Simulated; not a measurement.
Basis sets compared for Cu(SPMe3)Me (C₄H₁₂CuPS). Total charge 0; singlet. Geometry r2SCAN-D4/def2-SVP. The program on 4 threads of Arm Neoverse V1 on a shared host; times are rough, and most runs start from earlier orbitals.

```xyz
19

C     0.823    1.028   -0.984
C     2.679   -0.607    0.534
C     0.047   -1.640   -0.119
C    -3.265    0.970    0.054
Cu   -1.678    0.848    1.106
P     0.923   -0.137    0.408
S     0.285    0.615    2.155
H     1.303    0.609   -1.884
H     1.315    1.967   -0.694
H    -0.244    1.232   -1.172
H     3.045   -1.022   -0.418
H     3.268    0.283    0.801
H     2.792   -1.354    1.333
H    -0.998   -1.361   -0.330
H     0.057   -2.363    0.711
H     0.520   -2.081   -1.012
H    -3.620   -0.007   -0.326
H    -3.161    1.634   -0.825
H    -4.092    1.386    0.662
```

No other spin state of charge 0 was run. Another isomer (singlet) lies 0.17 eV lower at PBE0-D4/def2-TZVP; other spin states weren't run for this one.

Binding counts from free atoms (C triplet, Cu doublet, P quartet, S triplet, H doublet) in the same basis, without a counterpoise term.

```
           level  functions  energy (Eh)  HOMO (eV)  LUMO (eV)  binding per atom (eV)  wall time
 PBE-D4/def2-SVP        183   -2538.3946      -4.02      -0.33                   3.78      3.4 s
PBE0-D4/def2-SVP        183   -2538.4953      -5.15       0.60                   3.72      4.8 s
```

Q: Estimate the rows for PBE-D4/def2-TZVP (with forces), PBE0-D4/def2-TZVP.

A: 
```json
{"level": "PBE-D4/def2-TZVP (with forces)", "functions": "315", "energy (Eh)": "-2539.0929", "HOMO (eV)": "-4.36", "LUMO (eV)": "-0.61", "binding per atom (eV)": "3.76", "wall time": "7.5 s"}
{"level": "PBE0-D4/def2-TZVP", "functions": "315", "energy (Eh)": "-2539.1754", "HOMO (eV)": "-5.42", "LUMO (eV)": "0.24", "binding per atom (eV)": "3.71", "wall time": "13 s"}
```
